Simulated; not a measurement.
Values are calculated unless marked as measured or tabulated.
Ts, 117 electrons, occupied as [Rn] 5f14 6d10 7s2 7p4 7d1 (a chosen configuration; the ground configuration is not known). Level of theory: Dirac Kohn-Sham, BLYP, spin-unpolarised, spherical densities, finite nucleus; open shells fill j = l - 1/2 first; Fermi nuclear charge, rms radius 6.13 fm (estimated from 0.836 A^(1/3) + 0.57 fm) (a radial shooting solver on a logarithmic mesh with Libxc functionals).

Spin-orbit splittings of the eigenvalues, e(l+1/2) - e(l-1/2), with zeta = 2 splitting/(2l+1) and mean radii in bohr:

| shell | occ. | splitting (eV) | zeta (eV) | <r> j=l-1/2 | <r> j=l+1/2 |
|---|---|---|---|---|---|
| 2p | 6 | 14030 | 9353 | 0.02800 | 0.04237 |
| 3p | 6 | 3419 | 2279 | 0.09028 | 0.1159 |
| 3d | 10 | 547.9 | 219.1 | 0.09850 | 0.1053 |
| 4p | 6 | 988.7 | 659.1 | 0.2060 | 0.2522 |
| 4d | 10 | 151.1 | 60.42 | 0.2431 | 0.2549 |
| 4f | 14 | 45.09 | 12.88 | 0.2337 | 0.2392 |
| 5p | 6 | 292.6 | 195.1 | 0.4190 | 0.5071 |
| 5d | 10 | 39.93 | 15.97 | 0.5307 | 0.5556 |
| 5f | 14 | 9.149 | 2.614 | 0.6200 | 0.6345 |
| 6p | 6 | 68.39 | 45.59 | 0.8673 | 1.081 |
| 6d | 10 | 6.249 | 2.500 | 1.308 | 1.395 |
| 7p | 4 | 8.129 | 5.420 | 2.180 | 3.012 |
| 7d | 1 | 0.08151 | 0.03260 | 7.844 | 8.673 |

The calculation behind this took 0.31 s on one thread (processor not recorded).
